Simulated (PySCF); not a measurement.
**Radial density of Np³⁺ (neptunium, charge +3)**

r2SCAN, [Rn] 5f4, one real determinant. Calculation: PySCF 2.14, in cc-pVDZ-X2C (9s8p6d4f1g, 100 functions); the spin-free X2C one-electron Hamiltonian (Gaussian nucleus).

| r (bohr) | 4πr²ρ (e/bohr) | 4πr²(ρα − ρβ) |
| --- | --- | --- |
| 0.0110 | 132.2 | 0.0007 |
| 0.0184 | 118.6 | 0.0016 |
| 0.0310 | 165.9 | 0.0027 |
| 0.0521 | 169.6 | 0.0023 |
| 0.0877 | 153.5 | 0.0614 |
| 0.147 | 151.6 | 0.4236 |
| 0.248 | 119.6 | 0.8010 |
| 0.417 | 74.55 | 0.0119 |
| 0.702 | 38.68 | 2.0056 |
| 1.18 | 15.65 | 3.3237 |
| 1.99 | 5.368 | 0.9667 |
| 3.34 | 0.2698 | 0.0542 |
| 5.62 | 0.0008925 | 0.0006 |

Densities and radii are taken from the X2C orbitals without a picture-change correction, which distorts them close to the nucleus.

⟨L²⟩ = 34.01 against 42 for a pure I term, so this real determinant mixes terms. Spin-orbit coupling, absent here, splits the open shell strongly.
